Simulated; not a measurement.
## A geometry optimisation of C2H6Sn2 with B3LYP-D3(BJ)/def2-SVP

The starting geometry of this gas-phase singlet was optimised with GFN2-xTB.

```xyz
10

C    -0.1677   -1.9820    0.9428
C     0.4927   -0.2935   -1.7973
Sn    1.6649   -1.1588   -0.0668
Sn   -0.1361    1.5589   -0.7476
H    -0.6546   -2.7286    0.3166
H     1.1163   -0.0515   -2.6624
H     1.1705    1.2556    0.6386
H    -0.8918   -1.1861    1.1218
H     0.0502   -2.4482    1.9021
H    -0.3693   -0.8489   -2.1725
```

Q: Where would you expect an optimisation with B3LYP-D3(BJ)/def2-SVP to take it?

A: New bonds form, giving a structure with H7 bridging Sn3 and Sn4, given below by its coordinates. Contacts that close: Sn3–Sn4 (3.33 → 2.97 Å), Sn3–H7 (2.56 → 2.05 Å).

The energy falls by 0.26 eV over 15 steps:

| step | E − E(last) (eV) |
| --- | --- |
| 1 | 0.260 |
| 3 | 0.138 |
| 4 | 0.116 |
| 6 | 0.069 |
| 7 | 0.055 |
| 9 | 0.028 |
| 10 | 0.012 |
| 12 | 0.001 |
| 13 | 0.000 |
| 15 | 0.000 |

Final geometry (Å):

```yaml
atoms:
  - { symbol: C, position_ang: [-0.2757, -1.6312, 0.8726] }
  - { symbol: C, position_ang: [0.4884, -0.2865, -1.8289] }
  - { symbol: Sn, position_ang: [1.8101, -1.2027, -0.2662] }
  - { symbol: Sn, position_ang: [-0.2920, 0.8917, -0.1186] }
  - { symbol: H, position_ang: [-0.3295, -2.6421, 0.4298] }
  - { symbol: H, position_ang: [0.9820, 0.2746, -2.6360] }
  - { symbol: H, position_ang: [1.5554, 0.6570, 0.5622] }
  - { symbol: H, position_ang: [-1.3114, -1.2554, 0.7428] }
  - { symbol: H, position_ang: [-0.0859, -1.7126, 1.9519] }
  - { symbol: H, position_ang: [-0.2663, -0.9760, -2.2345] }
```

Frequencies at the end are all real (lowest 39 cm⁻¹). Atoms past krypton carry core potentials, without spin–orbit terms. Run with an electronic-structure code, 63 s on 2 threads of Intel(R) Xeon(R) Processor @ 2.70GHz, with other jobs on the host.
